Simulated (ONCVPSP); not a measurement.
tantalum (Ta): ONCV pseudisation with LDA (Perdew-Zunger), fully relativistic reference atom.

tantalum, optimised norm-conserving Vanderbilt (ONCV), made with ONCVPSP 4.0.1 (LDA (Perdew-Zunger), fully relativistic). Core [Kr] 4d10 4f14, reference 5s2 5p6 5d3 6s1 6p1. Waves: 5s+6s: rc 1.40 bohr, ncon 4, nbas 7, qcut 10.6 1/bohr, 2 projectors; 5p+6p: rc 1.95 bohr, ncon 4, nbas 8, qcut 8 1/bohr, 2 projectors; 5d: rc 2.65 bohr, ncon 4, nbas 8, qcut 6.1 1/bohr, 1 projector. Local part: polynomial inside 1.35 bohr (lpopt 5, dvloc0 0 Ha). Core correction: none.

Open shells are filled in proportion to 2j + 1.

Q: Does this generation succeed?

A: No. ONCVPSP 4.0.1 stopped with "ERROR pspot: first pseudo wave function has node, program will stop": the optimised pseudo-wave of the first projector has a node, so the radial equation cannot be inverted for a potential. It happened in the s channel.

Run time: the ONCVPSP run behind this lasted 0.27 s of wall time on one thread (processor not recorded).
